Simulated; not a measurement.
`N[Si](N)(F)Cl` + `ClC1CO1` → `N[SiH](N)F` + `ClC1(Cl)CO1`  (formal exchange of groups at the Si–Cl bond)

Gas-phase electronic energies from the program, PBE0-D4/def2-TZVP geometries. CBS: MP2 limit from def2 TZ/QZ plus the TZ coupled-cluster correction, frozen cores. DFT in def2-TZVPP. One conformer a species, not always the lowest.

`N[Si](N)(F)Cl`:

Z-matrix (Å, degrees):
```
Si
N 1 1.684
F 1 1.593 2 116.4
N 1 1.688 2 109.6 3 118.2
Cl 1 2.053 2 105.5 3 -114.9
H 2 1.006 1 121.2 3 -68.8
H 2 1.005 1 121.8 3 87.4
H 4 1.006 1 120.4 2 53.2
H 4 1.007 1 120.4 2 -158.4
```

`ClC1CO1`:

```xyz
7

Cl   -0.733   -1.919   -0.494
C    -0.559   -0.311    0.187
C     0.646    0.460   -0.059
O    -0.601    0.755   -0.694
H    -1.138   -0.216    1.100
H     1.404    0.037   -0.711
H     0.981    1.193    0.670
```

`N[SiH](N)F`:

```xyz
9

N     1.214    0.102    0.770
Si    0.134   -0.084   -0.529
N    -1.440   -0.029    0.092
F     0.543    1.096   -1.535
H     2.152    0.431    0.622
H     1.133   -0.460    1.600
H     0.210   -1.313   -1.352
H    -2.216   -0.426   -0.411
H    -1.730    0.683    0.743
```

`ClC1(Cl)CO1`:

Cartesian coordinates in Å:
```
Cl -1.123 -1.644 -0.745
C 0.084 -0.415 -0.441
Cl 0.991 -0.013 -1.880
C -0.114 0.570 0.607
O 0.801 -0.539 0.716
H -0.996 0.498 1.235
H 0.357 1.543 0.508
```

Problem. Is it downhill or uphill in electronic energy at CCSD(T)/CBS, and by how much? (An estimate is asked.)

Solution. The program gave: Uphill: ΔE = +43.0 kcal/mol.

Problem. What do these levels give: PBE-QIDH, revPBE, BLYP, CCSD/def2-TZVPP, CCSD(T)/def2-TZVPP, MP2/def2-QZVPP? (Best estimate.)

Solution. Computed: PBE-QIDH 43.9, revPBE 40.8, BLYP 40.6, CCSD/def2-TZVPP 43.5, CCSD(T)/def2-TZVPP 42.6, MP2/def2-QZVPP 43.2 kcal/mol.

Largest T1 diagnostic among the species: 0.011.

At CCSD(T), def2-SVP lies −2.8 kcal/mol from the extrapolated value and def2-TZVPP −0.4 kcal/mol. From r2SCAN to r2SCAN0 (25 % exact exchange), in def2-TZVPP and without D4, ΔE moves by +1.3 kcal/mol.

Wall times of runs on species here (7 to 9 atoms): PBE0-D4/def2-TZVPP single point (4 runs), 1.5 to 3.8 s each; CCSD(T)/def2-SVP single point (4 runs), 1.1 to 3.8 s each; MP2/def2-QZVPP single point (4 runs), 8 to 24 s each; PBE0-D4/def2-TZVP relaxation (4 runs), 11 to 40 s each; CCSD(T)/def2-TZVPP single point (4 runs), 25 s to 1.9 min each; PBE0-D4/def2-TZVP vibrational analysis (4 runs), 45 s to 2.3 min each. They ran on 2 to 4 threads of Arm Neoverse V2 or Intel Xeon Platinum 8581C (where recorded). Some hosts were shared, and the program was a development build.
